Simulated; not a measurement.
Diborane 1,1-di Et (C₄H₁₄B₂). Total charge 0; singlet. Geometry B3LYP-D4/def2-SVP; atoms count from 1.

```xyz
20

B     0.170   -0.020   -0.339
B    -0.477    0.628   -1.896
C    -0.720   -0.922    0.619
C    -2.140   -1.286    0.176
C     1.669    0.348    0.046
C     1.798    1.100    1.381
H     0.122   -0.496   -1.623
H    -1.599    0.385   -2.251
H     0.259    1.307   -2.564
H    -0.520    1.115   -0.690
H    -0.138   -1.844    0.819
H    -0.756   -0.415    1.602
H    -2.651   -1.919    0.919
H    -2.761   -0.388    0.025
H    -2.139   -1.836   -0.780
H     2.148    0.935   -0.756
H     2.242   -0.597    0.111
H     2.847    1.343    1.614
H     1.405    0.509    2.224
H     1.240    2.052    1.363
```

Another isomer (singlet) lies 0.91 eV lower at PBE0-D4/def2-TZVP; other spin states weren't run for this one.

(1) Estimate the Mulliken populations from the PBE0/def2-TZVP orbitals of the program.

(2) And the Mayer bond orders between heavy atoms (over 0.3)?

## Answers

(1) 
```tsv
atom	charge (e)
B1	-0.16
B2	-0.22
C3	-0.26
C4	-0.35
C5	-0.23
C6	-0.38
H7	0.16
H8	0.03
H9	0.02
H10	0.17
H11	0.12
H12	0.12
H13	0.13
H14	0.13
H15	0.12
H16	0.12
H17	0.11
H18	0.13
H19	0.13
H20	0.12
```
Mulliken values depend strongly on the basis.

(2) B1–B2 0.64 (1.81 Å); B1–C3 1.05 (1.59 Å); B1–C5 1.05 (1.59 Å); C3–C4 1.00 (1.53 Å); C5–C6 0.97 (1.54 Å).
